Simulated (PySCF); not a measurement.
propylene carbonate (C₄H₆O₃), singlet, at a GFN2-xTB geometry; CCSD/STO-3G run with PySCF.

Starting point, a job that works:

PySCF was given this input:
```python
from pyscf import gto, scf, cc

mol = gto.M(
    atom='''
C     2.219620   -0.201197    0.323069
C     0.981639   -0.302141   -0.557718
C     0.000687   -1.410567   -0.113021
O    -1.147758   -0.706556    0.313792
C    -0.999132    0.612859    0.096027
O    -1.820205    1.429271    0.347729
O     0.197915    0.878967   -0.447089
H     1.932265   -0.085005    1.365601
H     2.807989    0.662937    0.027893
H     2.822871   -1.098013    0.212881
H     1.271279   -0.408609   -1.608907
H    -0.279193   -2.083363   -0.928599
H     0.388292   -1.995127    0.725531
''',
    basis='sto-3g',
    charge=0,
    spin=0,
    verbose=4,
)

mf = scf.RHF(mol)
mf.kernel()

mycc = cc.CCSD(mf)
mycc.kernel()
print('E(CCSD) = %.10f' % mycc.e_tot)
```

It converges to -375.07998 Eh.

Edit:
```diff
     atom='''
-C     2.219620   -0.201197    0.323069
-C     0.981639   -0.302141   -0.557718
-C     0.000687   -1.410567   -0.113021
-O    -1.147758   -0.706556    0.313792
-C    -0.999132    0.612859    0.096027
-O    -1.820205    1.429271    0.347729
-O     0.197915    0.878967   -0.447089
-H     1.932265   -0.085005    1.365601
-H     2.807989    0.662937    0.027893
-H     2.822871   -1.098013    0.212881
-H     1.271279   -0.408609   -1.608907
-H    -0.279193   -2.083363   -0.928599
-H     0.388292   -1.995127    0.725531
+C     2.21962045   -0.20119725    0.32306914
+C     0.98163898   -0.30214099   -0.55771797
+C     0.00068743   -1.41056655   -0.11302139
+O    -1.14775836   -0.70655632    0.31379241
+C    -0.99913214    0.61285870    0.09602670
+O    -1.82020526    1.42927110    0.34772876
+0     0.19791475    0.87896721   -0.44708861
+H     1.93226486   -0.08500498    1.36560091
+H     2.80798888    0.66293656    0.02789304
+H     2.82287087   -1.09801268    0.21288145
+H     1.27127867   -0.40860893   -1.60890713
+H    -0.27919273   -2.08336269   -0.92859904
+H     0.38829187   -1.99512678    0.72553141
 ''',
```

### Question
Predict the outcome of the edited job.

### Answer
The element symbol of atom 7 was typed as 0. The program stops before any SCF cycle: `pyscf.lib.exceptions.BasisNotFoundError: Basis set not found for X in sto-3g`.

Edit:
```diff
 mf = scf.RHF(mol)
+mf.max_cycle = 2
 mf.kernel()
```

### Question
What does the program do after this edit?

### Answer
The correlated step ran on an unconverged SCF. The run doesn't converge: `SCF not converged.`.
